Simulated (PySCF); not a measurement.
C6H4Cl, charge +1, quintet, geometry from GFN2-xTB of the parent state (a state made from the parent by changing its charge; the spin is typed, not shown lowest); PySCF with SVWN5/STO-3G.

Input for PySCF:
```python
from pyscf import gto, scf, dft

mol = gto.Mole()
mol.atom = '''
    Cl    1.93825069    1.04882747    0.02645322
    C     0.45458217    0.24089651    0.00614659
    C     0.46445102   -1.19249117   -0.00999275
    C    -0.76461497   -1.66688391   -0.02461017
    C    -2.01873151   -1.25018804   -0.02933668
    C    -1.96135740    0.16892572   -0.01285265
    C    -0.78457867    0.88006295    0.00404910
    H     1.38960991   -1.74343539   -0.00926089
    H    -2.94210276   -1.79994508   -0.04250556
    H    -2.92020087    0.67064053   -0.01439491
    H    -0.81607190    1.96074060    0.01603603
'''
mol.basis = 'sto-3g'
mol.charge = 1
mol.spin = 4
mol.verbose = 4
mol.build()

mf = dft.ROKS(mol)
mf.xc = 'lda,vwn'
mf.kernel()
```

The log (banner, timings and long lists left out):

```
PySCF version 2.14.0

[INPUT] verbose = 4
[INPUT] num. atoms = 11
[INPUT] num. electrons = 56
[INPUT] charge = 1
[INPUT] spin (= nelec alpha-beta = 2S) = 4
[INPUT] symmetry False subgroup None
[INPUT] Mole.unit = angstrom
[INPUT] Symbol           X                Y                Z      unit          X                Y                Z       unit  Magmom
[...]
nuclear repulsion = 308.471908694412
number of shells = 27
number of NR pGTOs = 129
number of NR cGTOs = 43
basis = sto-3g
ecp = {}

******** <class 'pyscf.dft.roks.ROKS'> ********
method = ROKS
initial guess = minao
damping factor = 0
level_shift factor = 0
DIIS = <class 'pyscf.scf.diis.CDIIS'>
diis_start_cycle = 1
diis_space = 8
diis_damp = 0
SCF conv_tol = 1e-09
SCF conv_tol_grad = None
SCF max_cycles = 50
direct_scf = True
direct_scf_tol = 1e-13
num. doubly occ = 26  num. singly occ = 4
XC library pyscf.dft.libxc version 7.1.2
    S. Lehtola, C. Steigemann, M. J. T. Oliveira, and M. A. L. Marques,  SoftwareX 7, 1–5 (2018)
XC functionals = lda,vwn
    P. A. M. Dirac,  Math. Proc. Cambridge Philos. Soc. 26, 376 (1930)
    F. Bloch,  Z. Phys. 57, 545 (1929)
    S. H. Vosko, L. Wilk, and M. Nusair,  Can. J. Phys. 58, 1200 (1980)
radial grids:
    Treutler-Ahlrichs [JCP 102, 346 (1995); DOI:10.1063/1.469408] (M4) radial grids

becke partition: Becke, JCP 88, 2547 (1988); DOI:10.1063/1.454033
pruning grids: <function nwchem_prune>
grids dens level: 3
symmetrized grids: False
atomic radii adjust function: <function treutler_atomic_radii_adjust>
small_rho_cutoff = 0
Set gradient conv threshold to 3.16228e-05
tot grids = 142824
init E= -680.609535006409
[...]
cycle= 1 E= -679.130846083265  delta_E= 1.48  |g|= 0.263  |ddm|= 3.72
[...]
cycle= 2 E= -678.444862862613  delta_E= 0.686  |g|= 0.983  |ddm|= 2.17

WARN: HOMO -0.138192317910572 >= LUMO -0.210035528101102

cycle= 3 E= -678.799913306112  delta_E= -0.355  |g|= 0.496  |ddm|= 3.46
[...]
cycle= 4 E= -679.162185129627  delta_E= -0.362  |g|= 0.0861  |ddm|= 2.99
[...]
cycle= 5 E= -679.163108950025  delta_E= -0.000924  |g|= 0.0706  |ddm|= 0.114
[...]
cycle= 6 E= -679.164815131127  delta_E= -0.00171  |g|= 0.0492  |ddm|= 0.114
[...]
cycle= 7 E= -679.165590957926  delta_E= -0.000776  |g|= 0.0365  |ddm|= 0.0689
[...]
cycle= 8 E= -679.166364080628  delta_E= -0.000773  |g|= 0.0196  |ddm|= 0.0668
[...]
cycle= 9 E= -679.166593618921  delta_E= -0.00023  |g|= 0.0132  |ddm|= 0.0408
[...]
cycle= 10 E= -679.166667022135  delta_E= -7.34e-05  |g|= 0.00531  |ddm|= 0.0641
[...]
cycle= 11 E= -679.166688838575  delta_E= -2.18e-05  |g|= 0.00138  |ddm|= 0.0178
[...]
cycle= 12 E= -679.166689488262  delta_E= -6.5e-07  |g|= 0.000402  |ddm|= 0.00327
[...]
cycle= 13 E= -679.166685464156  delta_E= 4.02e-06  |g|= 0.000472  |ddm|= 0.0201
[...]
cycle= 14 E= -679.166689270671  delta_E= -3.81e-06  |g|= 0.000192  |ddm|= 0.0235
[...]
cycle= 15 E= -679.166689601293  delta_E= -3.31e-07  |g|= 5.75e-05  |ddm|= 0.00534
[...]
cycle= 16 E= -679.166689602599  delta_E= -1.31e-09  |g|= 2.73e-05  |ddm|= 0.000118
[...]
cycle= 17 E= -679.166689602642  delta_E= -4.3e-11  |g|= 2.24e-05  |ddm|= 0.000231
[...]
Extra cycle  E= -679.166689567715  delta_E= 3.49e-08  |g|= 9.85e-05  |ddm|= 0.00174
SCF not converged.
SCF energy = -679.166689567715
```

Convergence was not reached.
